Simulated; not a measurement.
Results of a calculation; reference values are marked as such.
Species: Pu. Configuration: [Rn] 5f6 7s2 (the NIST ground configuration).

Code: a radial shooting solver on a logarithmic mesh with Libxc functionals. Model: scalar-relativistic Kohn-Sham, LDA (Slater exchange, Perdew-Wang correlation), spin-polarised, spherical densities, point nucleus; open shells are filled with parallel spins first (spin-orbit coupling, left out, can overturn this in heavy ions).

Energy parts (eV):
| part | energy |
|---|---|
| total | -804276.19 |
| kinetic | 956071.23 |
| electron-nucleus | -2046042.92 |
| Hartree | 298664.69 |
| exchange-correlation | -12969.18 |

Orbitals (lengths in bohr, moments of r in powers of bohr; <r^-3> diverges for s and p1/2; r(max) is where P^2 peaks; r(90%) holds 90 % of the orbital's charge):
orbital  occ.  eigenvalue (eV)  <r^-3>   <1/r>  r(90%)    r(max)
1s up       1        -122319.5       -   128.0  0.0245  0.007802
1s down     1        -122319.5       -   128.0  0.0245  0.007802
2s up       1        -23058.92       -   30.15  0.0867   0.04669
2s down     1        -23058.89       -   30.15  0.0867   0.04669
2p up       3        -18999.29   52090   24.82  0.0851   0.04017
2p down     3        -18999.26   52090   24.82  0.0851   0.04017
3s up       1        -5860.484       -   11.08   0.210    0.1324
3s down     1        -5859.937       -   11.08   0.210    0.1324
3p up       3        -4740.478   12740   9.593   0.221    0.1358
3p down     3        -4739.911   12740   9.594   0.221    0.1358
3d up       5        -3804.008    1387   8.880   0.208    0.1110
3d down     5        -3803.551    1388   8.881   0.208    0.1110
4s up       1        -1509.666       -   4.844   0.442    0.2943
4s down     1        -1509.255       -   4.844   0.442    0.2944
4p up       3        -1144.338    3390   4.231   0.482    0.3159
4p down     3        -1143.958    3390   4.231   0.482    0.3159
4d up       5        -789.1138   337.9   3.823   0.512    0.3187
4d down     5        -788.6979   337.9   3.823   0.512    0.3187
4f up       7        -416.4029   76.23   3.483   0.526    0.2752
4f down     7        -415.8189   76.24   3.483   0.526    0.2753
5s up       1        -337.7476       -   2.202   0.902    0.6080
5s down     1        -335.8755       -   2.208   0.900    0.6072
5p up       3        -223.4682   824.3   1.890    1.03    0.6774
5p down     3        -221.0832   830.8   1.896    1.02    0.6762
5d up       5        -106.7576   67.17   1.570    1.23    0.7639
5d down     5        -103.8751   67.86   1.576    1.23    0.7617
5f up       6          -3.0154   6.474  0.9705    2.33    0.9947
5f down     0          -0.2364   5.967  0.9195    2.75    0.9948
6s up       1         -50.2187       -  0.9359    2.01     1.290
6s down     1         -47.2646       -  0.9276    2.03     1.293
6p up       3         -23.3009   127.8  0.7314    2.57     1.554
6p down     3         -21.0267   121.0  0.7161    2.63     1.569
6d up       0          -1.7510   3.278  0.3813    5.64     2.426
6d down     0          -1.0442   2.311  0.3335    6.68     2.644
7s up       1          -4.1885       -  0.3109    5.92     3.402
7s down     1          -3.7695       -  0.2968    6.20     3.536
7p up       0          -1.0745   7.176  0.2014    9.23     5.056
7p down     0          -0.9526   6.330  0.1922    9.65     5.297

The highest occupied level is 5f up at -3.015 eV. For comparison, the ionisation energy in NIST's Atomic Spectra Database is 6.026 eV (measured). In exact Kohn-Sham theory the highest level is minus the ionisation energy, but local and semilocal functionals leave it too shallow, through self-interaction and a potential that decays too fast; potentials with the right tail come closer. Summed over all electrons, <r^2> = 97.02 bohr^2, which gives a Langevin (diamagnetic) susceptibility term of -76.8 x 10^-6 cm^3/mol.

The calculation behind this needed 0.52 s on one thread of Arm Neoverse N1. The host was shared with other jobs.
